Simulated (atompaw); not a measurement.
# LDA (PW92) PAW (atompaw) dataset for germanium, scalar-relativistic all-electron reference.

atompaw 4.2.0.5 was run on this input:

```
Ge 32
LDA-PW scalarrelativistic loggrid 1500 logderivrange -4 5 226
4 4 3 0 0 0
4 1 0.5
0 0 0
c
c
c
v
c
c
v
c
1
2.25 2.25 1.65 1.85
y
-1.5
n
y
-0.1
n
custom polynom gramschmidtortho sinc
bessel
2.25
1.50
2.25
2.25
PWSCFOUT
UPFDX 0.0125d0 UPFXMIN -7.d0 UPFZMESH 32.d0
END
```

Command:

```bash
atompaw < Ge.input > Ge.log
```

The program printed (summary file):

```
Completed calculations for Ge (AE)

 Exchange-correlation type: LDA, Perdew-Wang correlation

 Radial integration grid is logarithmic
 r0 =   2.6318935E-04 h =   8.4220592E-03   n =      1500 rmax =   8.0000000E+01

 Scalar relativistic calculation

 AEatom converged in  29 iterations
   nz     =  32.00
   delta  =       1.188486992001E-17

 All Electron Orbital energies:
  n  l      occupancy      energy
  1  0      2.0000000E+00 -8.0522902E+02
  2  0      2.0000000E+00 -1.0170988E+02
  3  0      2.0000000E+00 -1.3384733E+01
  4  0      2.0000000E+00 -1.8196780E+00
  2  1      6.0000000E+00 -8.9114281E+01
  3  1      6.0000000E+00 -9.5367363E+00
  4  1      5.0000000E-01 -1.1518365E+00
  3  2      1.0000000E+01 -3.2251392E+00

 Total energy
   Total                    :    -4190.74035245016785

 ---
 Completed calculations for Ge (SC)

 Exchange-correlation type: LDA, Perdew-Wang correlation

 Radial integration grid is logarithmic
 r0 =   2.6318935E-04 h =   8.4220592E-03   n =      1500 rmax =   8.0000000E+01

 Scalar relativistic calculation

 SCatom converged in   1 iterations
   nz     =  32.00
   delta  =       1.043975946850E-18

 Valence Electron Orbital energies:
  n  l      occupancy      energy
   4  0      2.0000000E+00 -1.8196780E+00
   4  1      5.0000000E-01 -1.1518365E+00

 Total energy
   Total                    :    -4190.74035245035157
   Valence                  :     -156.79929205937077

 PAW parameters:
       lmax =            1
         rc =    2.2500666978607997
        irc =         1076
   rc_shape =    2.2500666978607997
    rc_vloc =    1.6615057991121418
    rc_core =    1.8537812945206433
   Vloc: truncated form - Vps(r)=A.sin(qr)/r for r<rc
   Projector type: polynomial pseudization + Gram-Schmidt ortho.
   Sinc^2 compensation charge shape zeroed at rc

 Number of basis functions     4
 No.   n  nodes  l      Energy         Cp coeff         Occ
  1    4    3    0   -0.1819678E+01  0.1000000E+01  0.2000000E+01
  2  999    4    0   -0.1500000E+01 -0.2067066E+01  0.0000000E+00
  3    4    2    1   -0.1151837E+01  0.1000000E+01  0.5000000E+00
  4  999    3    1   -0.1000000E+00  0.7152471E-02  0.0000000E+00

 Eigenvalues of overlap operator (in the basis of projectors):
    1        1.37150694E-02
    2        1.98874314E-01
    3        2.84787876E+00
    4        6.23085229E+00

 Orbital leakage outside PAW augmentation regions
   orb  is_core?  %out_of_sphere
   1 0    T           0.00
   2 0    T           0.00
   3 0    T           0.00
   4 0    F          30.97
   2 1    T          -0.00
   3 1    T           0.01
   4 1    F          51.98
   3 2    T           0.48

 Summary of PAW energies
   Total valence energy     :   -156.79929918846599
   Smooth energy            :      3.72018745907045
   One center               :   -160.51948664753644
   Smooth kinetic           :      1.92755693568554
   Vloc energy              :      0.02805112359621
   Smooth exch-corr         :     -3.33788360389229
   One-center xc            :   -148.97362986852266
```

The run took about 1.7 s on one core of a shared server CPU.
